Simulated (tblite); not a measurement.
Input of a run (GFN2-xTB geometry optimisation, gas phase (tblite 0.8.0)), started from a force field or distance geometry:
```
{"job": {"kind": "relax", "xc": "GFN2-xTB", "basis": "xTB"}, "charge": 0, "multiplicity": 2}
C     -3.002000    -0.425500     0.833100
C     -1.867200    -0.084000    -0.067900
C     -0.552200    -0.732600     0.438500
Si     0.954100    -0.369600    -0.616500
Si     1.526000     1.851100    -0.438500
P      2.615600    -1.673500     0.122800
H     -3.859000     0.252600     0.889400
H     -3.102900    -1.408800     1.268300
H     -1.757700     0.999200    -0.096800
H     -2.101800    -0.429600    -1.069200
H     -0.365800    -0.408300     1.463600
H     -0.700800    -1.820700     0.477200
H      0.689400    -0.753700    -2.012400
H      1.813200     2.199700     0.969700
H      0.408000     2.715300    -0.931000
H      2.740700     2.137500    -1.241400
H      2.888900    -0.971100     1.329600
H      3.664800    -1.071800    -0.610000
```

Output (eV, eV/Å):
```
step      E/eV     max force
  0    -500.77065    1.222
  1    -500.83338    0.516
  2    -500.86133    0.285
  3    -500.87104    0.329
  4    -500.88284    0.294
  5    -500.89076    0.204
  6    -500.89752    0.185
  7    -500.90194    0.160
  8    -500.90526    0.134
  9    -500.90817    0.128
 10    -500.91122    0.154
 11    -500.91404    0.140
 12    -500.91599    0.094
 13    -500.91708    0.073
 14    -500.91777    0.056
 15    -500.91829    0.045
 16    -500.91872    0.049
 17    -500.91913    0.049
 18    -500.91959    0.068
 19    -500.92013    0.076
 20    -500.92067    0.060
 21    -500.92108    0.046
 22    -500.92136    0.045
 23    -500.92161    0.042
 24    -500.92188    0.049
 25    -500.92215    0.046
 26    -500.92239    0.034
 27    -500.92262    0.050
 28    -500.92291    0.068
 29    -500.92328    0.066
 30    -500.92367    0.056
 31    -500.92397    0.045
 32    -500.92419    0.032
 33    -500.92439    0.037
 34    -500.92461    0.039
 35    -500.92484    0.037
 36    -500.92504    0.036
 37    -500.92523    0.039
 38    -500.92544    0.040
 39    -500.92565    0.038
 40    -500.92584    0.036
 41    -500.92599    0.036
 42    -500.92613    0.036
 43    -500.92629    0.033
 44    -500.92649    0.036
 45    -500.92672    0.044
 46    -500.92694    0.039
 47    -500.92711    0.029
 48    -500.92725    0.031
 49    -500.92742    0.033
 50    -500.92765    0.044
 51    -500.92801    0.060
 52    -500.92849    0.068
 53    -500.92903    0.053
 54    -500.92958    0.054
 55    -500.93010    0.059
 56    -500.92970    0.245
 57    -500.93112    0.085
 58    -500.93170    0.063
 59    -500.93362    0.230
 60    -500.93473    0.081
 61    -500.93605    0.084
 62    -500.92885    0.770
 63    -500.93897    0.106
 64    -500.94036    0.067
 65    -500.92611    0.908
 66    -500.94152    0.055
 67    -500.94218    0.035
 68    -500.94217    0.314
 69    -500.94337    0.090
 70    -500.94373    0.099
 71    -500.94487    0.308
 72    -500.94613    0.128
 73    -500.94740    0.054
 74    -500.94897    0.078
 75    -500.94967    0.075
 76    -500.95074    0.081
 77    -500.95192    0.079
 78    -500.95228    0.144
 79    -500.95304    0.059
 80    -500.95339    0.050
 81    -500.95385    0.055
 82    -500.95420    0.056
 83    -500.95478    0.070
 84    -500.95523    0.053
 85    -500.95553    0.044
 86    -500.95570    0.035
 87    -500.95585    0.032
 88    -500.95599    0.037
 89    -500.95615    0.077
 90    -500.95634    0.043
 91    -500.95658    0.038
 92    -500.95688    0.027
 93    -500.95695    0.037
 94    -500.95714    0.047
 95    -500.95738    0.056
 96    -500.95778    0.042
 97    -500.95810    0.031
 98    -500.95824    0.020
 99    -500.95828    0.013
100    -500.95832    0.014
101    -500.95841    0.018
102    -500.95850    0.015
103    -500.95856    0.015
104    -500.95859    0.017
105    -500.95862    0.020
106    -500.95868    0.019
107    -500.95880    0.027
108    -500.95898    0.032
109    -500.95915    0.022
110    -500.95925    0.016
111    -500.95928    0.014
112    -500.95931    0.013
113    -500.95935    0.013
114    -500.95940    0.013
115    -500.95945    0.011
116    -500.95948    0.012
117    -500.95950    0.012
118    -500.95953    0.013
119    -500.95957    0.013
120    -500.95963    0.012
121    -500.95967    0.014
122    -500.95969    0.015
123    -500.95972    0.015
124    -500.95976    0.013
125    -500.95984    0.014
126    -500.95994    0.014
127    -500.96001    0.020
128    -500.96005    0.019
129    -500.96008    0.016
130    -500.96011    0.016
131    -500.96014    0.016
132    -500.96018    0.016
133    -500.96022    0.019
134    -500.96029    0.021
135    -500.96039    0.018
136    -500.96050    0.021
137    -500.96058    0.027
138    -500.96065    0.031
139    -500.96074    0.031
140    -500.96085    0.028
141    -500.96100    0.027
142    -500.96115    0.030
143    -500.96127    0.023
144    -500.96135    0.017
145    -500.96144    0.022
146    -500.96155    0.025
147    -500.96166    0.029
148    -500.96172    0.038
149    -500.96183    0.022
150    -500.96189    0.019
151    -500.96195    0.028
152    -500.96202    0.028
153    -500.96213    0.030
154    -500.96220    0.025
155    -500.96229    0.017
156    -500.96233    0.013
157    -500.96236    0.012
158    -500.96238    0.009
```

**Question.** Summarise the run.

**Answer.** The energy falls by 0.192 eV over 158 L-BFGS steps, the largest force on an atom goes from 1.22 to 0.009 eV/Å, and the atoms move by 0.389 Å rms after alignment. Among the bonds, C3–Si4 and P6–H17 change most and about equally (-0.040 to +0.039 Å). Bonds longer at the end by more than 0.005 Å: 5 of 17; shorter: 9. Among the angles that change most is Si5–Si4–P6, from 110.6° to 116.7°. Among the dihedrals that turn most is H7–C1–C2–H10, from -84° to -160°. The energy rose by more than 1e-5 eV at steps 56, 62 and 65. The first step brought 33 % of the lowering.

**Question.** What are the final bond lengths?

**Answer.** C1–C2 1.468 Å, C2–C3 1.547 Å, C3–Si4 1.913 Å, Si4–Si5 2.335 Å, Si4–P6 2.254 Å, C1–H7 1.073 Å, C1–H8 1.073 Å, C2–H9 1.094 Å, C2–H10 1.092 Å, C3–H11 1.093 Å, C3–H12 1.092 Å, Si4–H13 1.478 Å, Si5–H14 1.468 Å, Si5–H15 1.465 Å, Si5–H16 1.466 Å, P6–H17 1.383 Å, P6–H18 1.381 Å. Numbering counts from 1 in the input's order; the species is `C(C[Si@H](P)[SiH3])[CH2]` [radical].

Its GFN2-xTB frequencies are all real (lowest 38 cm⁻¹). 3 starts were optimised and ended at 0.00, 0.39 and 0.79 kcal/mol (GFN2-xTB); the lowest of these is shown.

One conformer stands for the species.

The numbers are calculated, not measured.

Wall time of the runs with 18 atoms in the input: GFN2-xTB harmonic vibrations run, 0.62 s; GFN2-xTB geometry optimisation, 1.1 s. They ran on one thread of Arm Neoverse V2. This isn't a like-for-like benchmark. The hosts were shared with other jobs, which can slow a run.
